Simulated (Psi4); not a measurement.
Input for Psi4:
```
memory 2 GB

molecule mol {
0 1
  C    -3.059564   -0.015915    1.062643
  C    -1.950001   -0.253179    0.390109
  C    -0.757441    0.658055    0.371459
  C     0.436677   -0.047477    0.933923
  C     1.532777   -0.374916    0.271496
  Cl    1.793489   -0.006259   -1.393587
  H    -3.186207    0.877439    1.652755
  H    -3.892949   -0.697444    1.047030
  H    -1.842163   -1.156908   -0.194980
  H    -0.967756    1.547972    0.969365
  H    -0.549091    0.962942   -0.656248
  H     0.370055   -0.331843    1.974997
  H     2.364114   -0.895165    0.720273
}

set basis def2-svpd
set reference rks

energy('pbe0')
print_variables()
```

Question: What is the computed dipole moment (PBE0/def2-SVPD run with Psi4)?

Answer: 1.42 D

Question: What is the computed total energy (PBE0/def2-SVPD)?

Answer: -654.2362 Eh

Question: Give the number of basis functions at the level PBE0/def2-SVPD.

Answer: 183

Question: Predict the nuclear repulsion energy from PBE0/def2-SVPD.

Answer: 256.6997 Eh

Question: Roughly what does it cost on one core?

Answer: very roughly 30 core-seconds.
